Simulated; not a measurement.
The same ligand exchange along the group F, Cl, Br.

Gas-phase electronic energies from the program, PBE0-D4/def2-TZVP geometries. CCSD(T)/CBS adds triple-zeta CCSD(T) − MP2 to the extrapolated MP2 energy (def2 sets, frozen cores). This one scheme is used for every species. Functionals use def2-TZVPP. For Br outer-core shells are correlated without core-valence functions, which leaves a few kJ/mol of doubt a bond. Scalar relativity is left out up to krypton. One conformer a species, not always the lowest.

```tsv
reaction	LDA (SPW92) (kJ/mol)
`OC[SiH2]F` + H–F → `F[SiH2]F` + CH₃OH	-148
`OC[SiH2]Cl` + HCl → `Cl[SiH2]Cl` + CH₃OH	-93
`OC[SiH2]Br` + HBr → `Br[SiH2]Br` + CH₃OH	-85
```

Task: Give the CCSD(T)/CBS values in the same order. (An estimate is asked.)

Result: the program gave: -164, -107, -102 kJ/mol.

Largest T1 diagnostic: 0.012, for `F[SiH2]F`.

Wall times of runs on species here: PBE0-D4/def2-TZVP vibrational analysis (10 runs), 1.2 s to 2.5 min each. They ran on 2 to 4 threads of various AMD EPYC and Arm Neoverse processors (where recorded). Some shared hosts; development build.
